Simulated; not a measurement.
Results of a calculation; reference values are marked as such.
Question: Level of theory: scalar-relativistic Kohn-Sham, LDA (Slater exchange, Perdew-Wang correlation), spin-polarised, spherical densities, finite nucleus; open shells are filled with parallel spins first (spin-orbit coupling, left out, can overturn this in heavy ions); Fermi nuclear charge, rms radius of each element as measured or else 0.836 A^(1/3) + 0.57 fm (a radial shooting solver on a logarithmic mesh with Libxc functionals). Response by self-consistent Sternheimer equations with the Hartree and adiabatic LDA kernel, the relativistic mass of each level held fixed and spin-orbit coupling left out. For heavy and open-shell atoms this level of theory can miss by tens of per cent. Estimate the static dipole polarisabilities of Te+ ([Kr] 4d10 5s2 5p3) and Hs ([Rn] 5f14 6d6 7s2) and the C6 coefficients of the three pairs.

Answer: alpha = 22.23 and 45.79 bohr^3; C6 = 188.3 (Te+-Te+), 326.9 (Te+-Hs), 574.5 (Hs-Hs) hartree bohr^6.

Run times: of two timed runs behind this, the shorter needed 1.9 s of wall time and the longer 5.4 s, on one thread (processor not recorded).
